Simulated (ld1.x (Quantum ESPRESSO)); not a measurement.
# Configuration tests for Dy (TM)

```json
{"Element": "dysprosium", "Generator": "ld1.x (Quantum ESPRESSO) 7.5", "Type": "norm-conserving Troullier–Martins (Kleinman–Bylander form)", "Functional": "PBE", "Relativity": "scalar-relativistic", "Frozen core": "[Kr] 4d10 5s2", "Valence charge": "18", "Reference configuration": "4f10 5p6 5d1 6s1 6p0", "Partial waves": "6s (bound): rc 3.85 bohr; 5p (bound): rc 1.55 bohr; 5d (bound): rc 3.65 bohr; 4f (bound): rc 1.15 bohr", "Local potential": "all-electron potential smoothed inside 1.80 bohr (lloc = -1)", "Core correction": "none"}
```

Energies are relative to the spin-unpolarised reference configuration 4f10 5p6 5d1 6s1 6p0; without spin polarisation the order of configurations can differ from experiment. Not all tests gave a result: 1 of 7 tests not solved or not reliable. Left out of the table: 4f9 5p6 5d1 6s1 6p0 (solver errors, printed error -13.2 eV). The frozen-core shift is the all-electron ΔE with the core orbitals held at their reference shape minus the fully relaxed ΔE.

```csv
valence configuration,charge,ΔE all-electron (eV),error AE − PS (meV),frozen-core shift (meV)
4f10 5p6 5d0 6s2 6p0,0,-2.632,+8.6,-0.8
4f10 5p6 5d0 6s1 6p0,+1,3.604,+17,+2.9
4f10 5p6 5d0 6s0 6p0,+2,15.271,+17,+11
4f10 5p6 5d0 6s0 6p2,0,2.875,+17,+3.7
4f10 5p6 5d0.5 6s1.5 6p0,0,-1.328,+2.2,-0.6
4f10 5p6 5d0 6s0 6p1,+1,7.053,+16,+5.7
```

Levels in the configuration 4f10 5p6 5d0.5 6s1.5 6p0:

```json
{"level": "4f", "all-electron (eV)": "-2.691", "pseudo (eV)": "-2.693"}
{"level": "5p", "all-electron (eV)": "-24.923", "pseudo (eV)": "-24.922"}
{"level": "5d", "all-electron (eV)": "-0.983", "pseudo (eV)": "-0.977"}
{"level": "6s", "all-electron (eV)": "-3.621", "pseudo (eV)": "-3.621"}
```

ld1.x printed “convergence not achieved” for 1 of the counted tests; its residual had stalled under 1e-8, short of the target of 1e-14. A variational frozen-core shift is positive and of second order in the change. This column holds negative values, so the frozen-core run of ld1.x carries numerical noise or an error of first order here, and the column gives no more than the rough size of the effect.

Note: ghost state, extra bound levels that the all-electron valence spectrum of the same l lacks: s at -75.3 eV. A true bound ghost makes a file unfit for plane-wave use.

Run time: the calculation behind this took 4.3 s (wall time) on one thread (processor not recorded).
